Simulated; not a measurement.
Reactions of C2H5BO2, SMILES `COBC=O`.

Program: an electronic-structure code. Geometries: PBE0-D4/def2-TZVP. ΔE: electronic, gas phase. CCSD(T)/CBS is the MP2 limit (def2-TZVPP, def2-QZVPP) plus CCSD(T) − MP2 in def2-TZVPP, frozen cores. This one scheme is used for every species. def2 core potentials past Kr. For Ge, Te outer-core shells are correlated without core-valence functions, which leaves a few kJ/mol of doubt a bond. Scalar relativity is left out up to krypton. Each species was taken in one conformer, which may not be the lowest. Close contacts that the SMILES don't draw, and that count in the energies: B···O 1.95 Å in `O=CB[SiH2]F`.

(1) Order these by ΔE at CCSD(T)/CBS, lowest first. (Estimate.)
A. `COBC=O` + `[SiH3][SiH2][BH][GeH3]` → `O=C[BH][GeH3]` + `COB[SiH2][SiH3]`
B. `COBC=O` + `FC[SiH2]F` → `O=CB[SiH2]F` + `COCF`
C. `COBC=O` + `COC(F)[TeH]` → `O=CB[TeH]` + `COC(F)OC`
D. `COBC=O` + `CCCCS` → `COBCS` + `CCCC=O`
E. `COBC=O` + `C[O][AlH][O]C` → `BC=O` + `C[O][Al]([O]C)[O]C`
F. `COBC=O` + `CCN` → `BOC` + `CC(N)C=O`
G. `COBC=O` + `F[SiH3]` → `O=CB[SiH2]F` + CH₃OH

Largest T1 diagnostic: 0.021, for `BC=O`.

Results:

(1) D (-41.3 kJ/mol), F (-2.6 kJ/mol), A (+10.5 kJ/mol), E (+27.9 kJ/mol), C (+42.5 kJ/mol), G (+169.1 kJ/mol), B (+180.6 kJ/mol).

Wall times of runs on species here: PBE0-D4/def2-TZVP vibrational analysis (16 runs), 7.5 s to 4.7 min each. They ran on 2 to 4 threads of various AMD EPYC, Arm Neoverse and Intel Xeon processors (where recorded), plus one NVIDIA H100 GPU for one of the runs. Some shared hosts and GPUs; development build.
